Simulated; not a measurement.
Reactions of CH$_{7}$ClSSi$_{2}$, SMILES `C[SiH2]S[SiH2]Cl`.

Program: an electronic-structure code. Geometries: PBE0-D4/def2-TZVP. ΔE: electronic, gas phase. CCSD(T)/CBS is the MP2 limit (def2-TZVPP, def2-QZVPP) plus CCSD(T) − MP2 in def2-TZVPP, frozen cores. This one scheme is used for every species, atoms too. For atomizations the MP2-based limit and the directly extrapolated one differ by several kJ/mol either way, and by 10 to 25 for some Ge, Se and Sn compounds, so smaller differences from it don't rank the levels. No spin–orbit coupling; open shells (•) take unrestricted orbitals. Spin–orbit coupling would lower the free atoms: a little for C, Cl, S, Si. Each species was taken in one conformer, which may not be the lowest.

Order these by ΔE at CCSD(T)/CBS, lowest first. (An estimate is asked.)
A. `C[SiH2]S[SiH2]Cl` → `[SiH3]SC[SiH2]Cl`
B. `C[SiH2]S[SiH2]Cl` + `OC1=C(F)C1` → `O[SiH2]S[SiH2]Cl` + `CC1=C(F)C1`
C. `C[SiH2]S[SiH2]Cl` + `NCF` → `C[SiH2]NCF` + `S[SiH2]Cl`
D. `C[SiH2]S[SiH2]Cl` → C• + Cl• + 7 H• + S• + 2 Si•
E. `C[SiH2]S[SiH2]Cl` + `O[SiH2]B(O)F` → `CO[SiH2]B(O)F` + `[SiH3]S[SiH2]Cl`
F. `C[SiH2]S[SiH2]Cl` + H–F → `C[SiH2]S[SiH2]F` + HCl
G. `C[SiH2]S[SiH2]Cl` → `[CH2]` (triplet) + `[SiH3]S[SiH2]Cl`
H. `C[SiH2]S[SiH2]Cl` + H₂O → `O[SiH2]S[SiH2]Cl` + CH₄

B (-162.1 kJ/mol), H (-102.2 kJ/mol), F (-38.5 kJ/mol), C (+24.6 kJ/mol), E (+93.8 kJ/mol), A (+131.1 kJ/mol), G (+482.8 kJ/mol), D (+4000.4 kJ/mol).

Largest T1 diagnostic: 0.013, for `O[SiH2]B(O)F`.

Wall times of runs on species here (2 to 13 atoms): CCSD(T)/def2-QZVPP single point (5 runs), 0.75 to 5.5 s each on 2 threads; CCSD(T)/def2-TZVPP single point (17 runs), 0.25 s to 6 min each on 2 to 4 threads. They ran on various AMD EPYC, Arm Neoverse and Intel Xeon processors (where recorded). Some hosts were shared, and the program was a development build.
